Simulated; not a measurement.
`CC(C)[CH2][AlH2]` + NH₃ → `CC(C)CN` + `[AlH3]`  (substitution at a C–Al bond)

Isolated molecules relaxed with PBE0-D4/def2-TZVP; ΔE leaves out vibrations. CCSD(T)/CBS is the MP2 limit (def2-TZVPP, def2-QZVPP) plus CCSD(T) − MP2 in def2-TZVPP, frozen cores. This one scheme is used for every species. DFT in def2-TZVPP. B3LYP here is the variant with VWN-RPA as its local correlation; programs differ in this. Each species was taken in one conformer, which may not be the lowest.

```
           species  B3LYP energy (Eh)
`CC(C)[CH2][AlH2]`         -401.56165
               NH₃          -56.58862
         `CC(C)CN`         -213.89424
          `[AlH3]`         -244.23308
```

(1) Work out ΔE.

(2) What do rigid-rotor, harmonic-oscillator terms from PBE0-D4/def2-TZVP frequencies (298.15 K, 1 bar) make of the CCSD(T)/CBS value? (Best estimate.)

Largest T1 diagnostic among the species: 0.009.

## Answers

(1) ΔE = (-213.89424) + (-244.23308) − (-401.56165) − (-56.58862) = 0.02295 Eh = +60.3 kJ/mol. CCSD(T)/CBS gives +66.7 kJ/mol.

(2) Computed: ΔZPE = -0.6 kJ/mol, ΔH = +63.3 kJ/mol, ΔS = -18 J/(mol·K), ΔG = +68.6 kJ/mol.

Leaving LDA and LC-ωPBE aside and taking each functional with its dispersion term where it has one, the values, not all of them listed here, spread over 8.9 kJ/mol, from B97M-V to r2SCAN-D4. LDA lies −3.9 kJ/mol from PBE without D4. From BLYP to BHLYP (50 % exact exchange), in def2-TZVPP and without D4, ΔE moves by −4.5 kJ/mol. At CCSD(T), def2-SVP lies −22.1 kJ/mol from the extrapolated value and def2-TZVPP −3.9 kJ/mol.

Wall-clock times of runs on species here (4 to 16 atoms): PBE0-D4/def2-TZVPP single point (4 runs), 0.35 to 12 s each; CCSD(T)/def2-SVP single point (4 runs), 0.15 to 21 s each; PBE0-D4/def2-TZVP relaxation (4 runs), 1.1 s to 2.6 min each; CCSD(T)/def2-TZVPP single point (4 runs), 0.85 s to 27 min each. They ran on 2 to 4 threads of AMD EPYC 7R13 (where recorded). Some hosts were shared, and the program was a development build.
